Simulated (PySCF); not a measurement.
Acid–base and redox partners of c1ccncc1. Isolated molecules, 0 K electronic values unless said otherwise. One relaxed conformer stands for each flexible species; it need not be the lowest. Strings in code marks are SMILES.

The brightest of the four lowest singlets (TDA) from two functionals at the same geometries (PBE0-D4/def2-TZVP), both in PySCF: PBE-D3(BJ)/def2-TZVP and B3LYP-D3(BJ)/def2-TZVP. B3LYP has the VWN-RPA correlation part, as in Gaussian. Excitations are Tamm–Dancoff values on a coarser integration grid. The basis has no diffuse functions, so Rydberg states are missing or too high.

| species | B3LYP-D3(BJ)/def2-TZVP (eV) |
|---|---|
| proton added at C1 (`N1=C[CH+]CC=C1` (not the most basic site)) | 4.36 |
| proton added at C2 (`C1=CN=CC[CH+]1` (not the most basic site)) | 4.94 |
| proton added at C3 (`C1=CC[N+]C=C1` (not the most basic site)) | 4.98 |
| proton added at N4 (`c1cc[nH+]cc1`) | 5.76 |

Problem. What does PBE-D3(BJ)/def2-TZVP give for each?

Solution. 
- proton added at C1 (`N1=C[CH+]CC=C1` (not the most basic site)): 4.48
- proton added at C2 (`C1=CN=CC[CH+]1` (not the most basic site)): 4.94
- proton added at C3 (`C1=CC[N+]C=C1` (not the most basic site)): 4.99
- proton added at N4 (`c1cc[nH+]cc1`): 5.68
Over these rows, drawn at random from the members with no instability flagged (it was tested for open shells, ions and some series alone), PBE minus B3LYP-D3(BJ): mean +0.01 eV, from -0.08 eV to +0.12 eV.
